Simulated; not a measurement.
Reaction (formal exchange of groups at the In–C bond): `C[CH2][In]([F])[SH]` + `NCF` → `[NH2][In]([F])[SH]` + `CCCF`

Gas-phase electronic energies from the program, PBE0-D4/def2-TZVP geometries. CCSD(T)/CBS is the MP2 limit (def2-TZVPP, def2-QZVPP) plus CCSD(T) − MP2 in def2-TZVPP, frozen cores. Elements past krypton have def2 core potentials. For In outer-core shells are correlated without core-valence functions, which leaves a few kJ/mol of doubt a bond. One conformer a species, not always the lowest.

```
          level  ΔE (kcal/mol)
CCSD/def2-TZVPP           -7.2
  HF/def2-QZVPP           -8.6
```

Question: What does CCSD(T)/CBS give? (Estimate.)

Answer: The calculation gave: -7.5 kcal/mol. The listed levels differ from it by 0.3, -1.1 kcal/mol.

Largest T1 diagnostic among the species: 0.015.

In def2-TZVPP, CCSD(T) changes the Hartree–Fock value by +1.5 kcal/mol (the triples alone add +0.3 kcal/mol) and MP2 changes it by +1.7 kcal/mol. From PBE to PBE0 (25 % exact exchange), in def2-TZVPP and without D4, ΔE moves by −0.9 kcal/mol.

CCSD(T)/CBS has its own doubt, a few kJ/mol and more with outer-core shells, so smaller differences from it don't rank the levels.

Wall-clock times of runs on species here (7 to 11 atoms): PBE0-D4/def2-TZVPP single point (4 runs), 1.1 to 7 s each; PBE0-D4/def2-TZVP vibrational analysis (3 runs), 32 s to 6.2 min each. They ran on 2 to 4 threads of various AMD EPYC, Arm Neoverse and Intel Xeon processors (where recorded). Some hosts were shared, so the times are rough. The program was a development build.
